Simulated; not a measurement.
All-electron atom: Nd3+ in [Kr] 4d10 4f3 5s2 5p5 5d1 (not the ground configuration). All-electron calculation, non-relativistic Kohn-Sham, BLYP, spin-polarised, spherical densities, point nucleus; open shells are filled with parallel spins first (spin-orbit coupling, left out, can overturn this in heavy ions); relativity is left out, which matters for an element this heavy. Program: a radial shooting solver on a logarithmic mesh with Libxc functionals.

Normalised radial functions P(r) = r R(r), r in bohr:

```
   r/bohr * 5s down, o 4f down (the largest magnitude, 1.05, reaches the edge; | marks zero, & curves that meet)
 0.003538                             o *
 0.004719                             o  *
 0.006294                             o  *
 0.008462                             o   *
  0.01129                             o   *
  0.01505                             o   *
  0.02008                             o  *
  0.02678                             o*
  0.03572                            *o
  0.04764                         *   o
  0.06354                       *     o
  0.08474                       *     |o
    0.113                           * | o
   0.1507                             |   o*
   0.2011                             |       o*
   0.2682                             |     *      o
   0.3577                        *    |                   o
    0.477                *            |                        o
   0.6363                    *        |                          o
   0.8554                             |       *                o
    1.141                             |                  o  *
    1.522                             |            o          *
     2.03                             |      o        *
    2.707                             |  o  *
    3.611                             |o*
    4.816                             &
    6.423                             &
```

5s down: eigenvalue -62.867 eV, 4 radial nodes at r = 0.0323, 0.123, 0.319, 0.754 bohr, <r> = 1.50 bohr, 90 % of the charge inside 2.15 bohr. 4f down (empty): eigenvalue -34.834 eV, 0 radial nodes, <r> = 0.922 bohr, 90 % of the charge inside 1.55 bohr.

Time and hardware: the calculation behind this needed 0.2 s (wall time) on one thread (processor not recorded).
